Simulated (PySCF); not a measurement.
Cartesian coordinates in Å; atom numbers follow the order of the lines, from 1:
```xyz
22

Zn   -1.208    0.708   -0.435
C    -2.718    1.360   -1.530
C    -3.955    0.465   -1.475
N     0.634    1.306    0.158
Zn    1.111   -0.584    0.764
C     2.805   -1.486    1.233
C     4.053   -0.627    1.039
N    -0.856   -1.028    0.576
H    -2.377    1.468   -2.577
H    -2.976    2.386   -1.210
H    -3.735   -0.565   -1.805
H    -4.358    0.382   -0.451
H    -4.783    0.830   -2.110
H     0.599    1.970    0.936
H     1.243    1.758   -0.525
H     2.890   -2.418    0.645
H     2.738   -1.821    2.285
H     4.987   -1.154    1.311
H     4.171   -0.300   -0.008
H     4.019    0.291    1.650
H    -1.097   -1.901    0.104
H    -1.352   -1.085    1.468
```

Geometry: PBE0-D3(BJ)/def2-SVP; GIAO absolute shieldings from PySCF 2.14.0 with density-fitted response routines, gas phase, non-relativistic, averaged over equivalent atoms.

At B3LYP/pcSseg-1 (pcSseg-2 on Zn) (318 basis functions):
```
                  atoms  σ (ppm)
                Zn1/Zn5   1432.3
                  C3/C7    162.8
                  C2/C6    176.3
                  N4/N8    244.8
H11/H12/H13/H18/H19/H20    30.09
         H9/H10/H16/H17    30.97
        H14/H15/H21/H22    31.65
```

Question: Estimate the result of repeating the calculation with PBE/pcSseg-1 (pcSseg-2 on Zn).

Answer: 
```
                  atoms  σ at PBE/pcSseg-1 (pcSseg-2 on Zn)  change
                Zn1/Zn5                              1361.7   -70.6
                  C3/C7                               163.8    +1.0
                  C2/C6                               174.5    -1.8
                  N4/N8                               239.9    -4.9
H11/H12/H13/H18/H19/H20                               29.89   -0.20
         H9/H10/H16/H17                               30.60   -0.37
        H14/H15/H21/H22                               31.28   -0.37
```

The largest change is at Zn1/Zn5 (Zn bonded to C, 2 N). Cost: 318 basis functions.

Wall times with 22 atoms in the input: B3LYP/pcSseg-1 Zn:pcSseg-2 NMR shielding, 32 s; PBE/pcSseg-1 Zn:pcSseg-2 NMR shielding, 39 s. They ran on 2 threads of AMD EPYC 9R45. Each time covers all that its run computed. The hosts were shared with other jobs.
